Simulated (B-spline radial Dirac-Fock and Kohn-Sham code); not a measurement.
# Form factor and incoherent scattering function of Es²¹⁺

System: Es²¹⁺ in the configuration 1s2 2s2 2p6 3s2 3p6 3d10 4s2 4p6 4d10 4f14 5s2 5p6 5d10.

Input file task.json (cfg lists n, l and occupation; rrms is the nuclear radius in fm):

```json
{"items": [{
  "Z": 99,
  "q": 21,
  "cfg": [[1, 0, 2], [2, 0, 2], [2, 1, 6], [3, 0, 2], [3, 1, 6], [3, 2, 10], [4, 0, 2], [4, 1, 6], [4, 2, 10], [4, 3, 14], [5, 0, 2], [5, 1, 6], [5, 2, 10]],
  "A": 252,
  "rrms": 5.8505,
  "do": ["scatter"],
  "s": [0.0, 0.04, 0.05, 0.07, 0.08, 0.1, 0.13, 0.16, 0.2, 0.25, 0.31, 0.38, 0.48, 0.59, 0.74, 0.92, 1.15, 1.43, 1.79, 2.23, 2.78, 3.46, 4.32],
  "pz": [0, 0.1, 0.2, 0.3, 0.4, 0.5, 0.6, 0.8, 1.0, 1.2, 1.4, 1.6, 1.8, 2.0, 2.5, 3.0, 4.0, 5.0, 7.0, 10.0, 15.0, 20.0, 30.0, 40.0, 60.0, 100.0],
  "hv_scatter": [2000, 5000, 10000, 17479.3, 50000, 100000, 500000, 1000000]
}]}
```

Run with: `python xray_run.py task.json out`

Level of theory: configuration-average Dirac-Fock orbitals; an atomic code on a B-spline grid. f₀ is the Fourier transform of the spherical electron density, S the Waller-Hartree incoherent function, and s = sin θ/λ.

| s (Å⁻¹) | f₀ | S |
| --- | --- | --- |
| 0 | 78.000 | 0.000 |
| 0.04 | 77.849 | 0.124 |
| 0.05 | 77.765 | 0.193 |
| 0.07 | 77.541 | 0.375 |
| 0.08 | 77.401 | 0.488 |
| 0.1 | 77.068 | 0.756 |
| 0.13 | 76.438 | 1.257 |
| 0.16 | 75.658 | 1.865 |
| 0.2 | 74.402 | 2.818 |
| 0.25 | 72.522 | 4.187 |
| 0.31 | 69.893 | 6.003 |
| 0.38 | 66.453 | 8.233 |
| 0.48 | 61.179 | 11.429 |
| 0.59 | 55.381 | 14.830 |
| 0.74 | 48.212 | 19.275 |
| 0.92 | 41.265 | 24.326 |
| 1.15 | 34.695 | 30.039 |
| 1.43 | 28.720 | 35.585 |
| 1.79 | 22.724 | 41.092 |
| 2.23 | 17.649 | 46.644 |
| 2.78 | 14.210 | 52.498 |
| 3.46 | 11.795 | 58.082 |
| 4.32 | 9.161 | 62.773 |

f₀ starts at the number of electrons, 78, and has fallen to half at s ≈ 1.00 Å⁻¹. The sum of ⟨r²⟩ over the electrons is 12.80 bohr².

Values without a named source are computed, but for edge energies of neutral atoms, which are taken from tables.
